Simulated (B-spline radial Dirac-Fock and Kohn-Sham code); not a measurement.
Compton profile of Ds⁷⁶⁺

System: darmstadtium as Ds⁷⁶⁺, 1s2 2s2 2p6 3s2 3p6 3d10 4s2 4p4 (predicted ground configuration).

Level of theory: the impulse approximation on Dirac-Fock densities; a radial B-spline solver. pz is in atomic units of momentum; subshell profiles are per electron, for a selection of subshells; open shells are spread over both j values by their weights.

```
  pz  J total  J 3d5/2   J 4p1/2   J 4p3/2
   0   0.9074   0.0196    0.0461    0.0513
0.63   0.9052   0.0196    0.0461    0.0513
0.86   0.9034   0.0196    0.0461    0.0513
 1.2   0.8995   0.0196    0.0461    0.0513
 1.6   0.8934   0.0196    0.0461    0.0512
 2.2   0.8811   0.0196    0.0459    0.0509
   3   0.8588   0.0196    0.0453    0.0499
   4   0.8228   0.0196    0.0439    0.0475
 5.5   0.7561   0.0196    0.0395    0.0407
 7.4   0.6636   0.0195    0.0308    0.0286
  10   0.5531   0.0191    0.0174    0.0137
  14   0.4364   0.0176   0.00602   0.00594
  19   0.3207   0.0139   0.00444   0.00532
  25   0.2074  0.00876   0.00328   0.00238
  35   0.1055  0.00312  0.000726  0.000497
```

J(0) = 0.9074. The 4s1/2 subshell gives the largest part, 16 %.

Mean momentum ⟨p⟩ by subshell (a.u.): 1s1/2 167, 2s1/2 59.0, 2p1/2 75.2, 2p3/2 51.3, 3s1/2 28.3, 3p1/2 33.5, 3p3/2 26.6, 3d3/2 31.6, 3d5/2 30.0, 4s1/2 17.1, 4p1/2 19.3, 4p3/2 16.7.

Values without a named source are computed, but for edge energies of neutral atoms, which are taken from tables.
